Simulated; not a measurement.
Consider the ligand exchange at the Al–S bond: `[SiH3][CH](Cl)[AlH][SH]` + NH₃ → `[NH2][AlH][CH]([SiH3])Cl` + H₂S.

Computed with an electronic-structure code on PBE0-D4/def2-TZVP structures; ΔE is electronic, products minus reactants. CCSD(T)/CBS is the MP2 limit (def2-TZVPP, def2-QZVPP) plus CCSD(T) − MP2 in def2-TZVPP, frozen cores. This one scheme is used for every species. DFT in def2-TZVPP. B3LYP here is the variant with VWN-RPA as its local correlation; programs differ in this. One conformer a species, not always the lowest. Close contacts that the SMILES don't draw, and that count in the energies: Al···Cl 2.52 Å in `[SiH3][CH](Cl)[AlH][SH]`.

CCSD(T)/CBS gives +30.0 kJ/mol.

Question: Another level gave +20.7 kJ/mol. Which?
A. MP2/def2-TZVPP
B. PBE-D4/def2-TZVPP
C. SCS-MP2/def2-TZVPP
D. B3LYP/def2-TZVPP

Answer: D. B3LYP 20.7, PBE-D4 35.2, SCS-MP2/def2-TZVPP 25.4, MP2/def2-TZVPP 30.5 kJ/mol.

Largest T1 diagnostic among the species: 0.012.

In def2-TZVPP, CCSD(T) changes the Hartree–Fock value by +9.0 kJ/mol (the triples alone add +3.4 kJ/mol) and MP2 changes it by +11.3 kJ/mol. The D4 term adds +4.4 kJ/mol with B3LYP and +2.5 kJ/mol with PBE0; it sums over pairs of atoms, weighted by their polarisabilities, and B3LYP, whose exchange is more repulsive, gets the larger term.

CCSD(T)/CBS has its own doubt, a few kJ/mol and more with outer-core shells, so smaller differences from it don't rank the levels.

Wall-clock times of runs on species here (3 to 12 atoms): PBE-D4/def2-TZVPP single point (4 runs), 0.2 to 6 s each; CCSD(T)/def2-TZVPP single point (4 runs), 0.3 s to 2.9 min each. They ran on 2 to 4 threads of various AMD EPYC, Arm Neoverse and Intel Xeon processors (where recorded). Some hosts were shared, so the times are rough. The program was a development build.
